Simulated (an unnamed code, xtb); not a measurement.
One start, two levels: Hf(OH)4 (intended: SMILES [OH][Hf]([OH])([OH])[OH]), all coordinates scaled by 0.88.

```xyz
9

Hf     0.1755    -0.0456    -0.0927
O     -0.0488     0.2564    -1.6951
H     -0.6819     0.7951    -1.8645
O      0.4556     1.3161     0.7851
H     -0.2385     1.5196     1.2307
O     -1.3233    -0.5443     0.3747
H     -1.5232    -1.2974     0.0377
O      1.3141    -1.1557     0.3321
H      1.8705    -0.8443     0.8920
```
Charge 0, spin multiplicity 1.

With GFN2-xTB (xtb) the first stationary point (minimum) lies 98.1 kcal/mol below the start; the intended bonds are there; point group S4.

**Question.** What does PBE0/def2-TZVP with def2 ECPs, restricted in the unnamed code give from the same start?

**Answer.** The same molecule, with much wider Hf–O–H angles than GFN2-xTB gives: the first stationary point (minimum) lies 280.4 kcal/mol below the start; the intended bonds (four Hf–O, four O–H) are there; point group S4.
Distances (Å): Hf1–O2 1.936, Hf1–O4 1.936, Hf1–O6 1.936, Hf1–O8 1.936, O2–H3 0.951, O4–H5 0.951, O6–H7 0.951, O8–H9 0.951; angles (°): O2–Hf1–O4 109.3, O2–Hf1–O6 109.7, O2–Hf1–O8 109.3, O4–Hf1–O6 109.3, O4–Hf1–O8 109.7, O6–Hf1–O8 109.3, Hf1–O2–H3 155.4, Hf1–O4–H5 155.4, Hf1–O6–H7 155.4, Hf1–O8–H9 155.5. Spin–orbit coupling is left out, which matters for heavy atoms.
